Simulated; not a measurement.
Values are calculated unless marked as measured or tabulated.
The radon ion Rn52+, configuration [Ar] 3d10 4s2 4p4. Code: a radial shooting solver on a logarithmic mesh with Libxc functionals. Model: scalar-relativistic Kohn-Sham, r2SCAN, spin-polarised, spherical densities, finite nucleus; open shells are filled with parallel spins first (spin-orbit coupling, left out, can overturn this in heavy ions); meta-GGA in the generalised Kohn-Sham scheme; Fermi nuclear charge, rms radius 5.6915 fm.

Radial electron density D(r) = 4 pi r^2 rho(r):

```
   r/bohr * D(r) (the largest magnitude, 163, reaches the edge; | marks zero)
 0.001703 |          *
 0.002148 |             *
 0.002731 |                  *
 0.003472 |                       *
 0.004413 |                            *
 0.005566 |                                  *
 0.007075 |                                      *
 0.008995 |                                        *
  0.01134 |                                        *
  0.01442 |                                     *
  0.01833 |                                   *
   0.0233 |                                     *
  0.02939 |                                           *
  0.03736 |                                                   *
   0.0475 |                                                      *
   0.0599 |                                                *
  0.07614 |                                        *
   0.0968 |                                         *
   0.1231 |                                                *
   0.1552 |                                           *
   0.1973 |                          *
   0.2508 |             *
   0.3163 |          *
   0.4021 |     *
   0.5111 | *
   0.6498 *
   0.8195 *
    1.042 *
```

D(r) has 3 maxima, at r = 0.00974, 0.0456, 0.129 bohr, and minima at 0.0192, 0.0845 bohr, inside which lie 1.87, 10.90 electrons.

Timing: the run behind this took 0.13 s of wall time on one thread (processor not recorded).
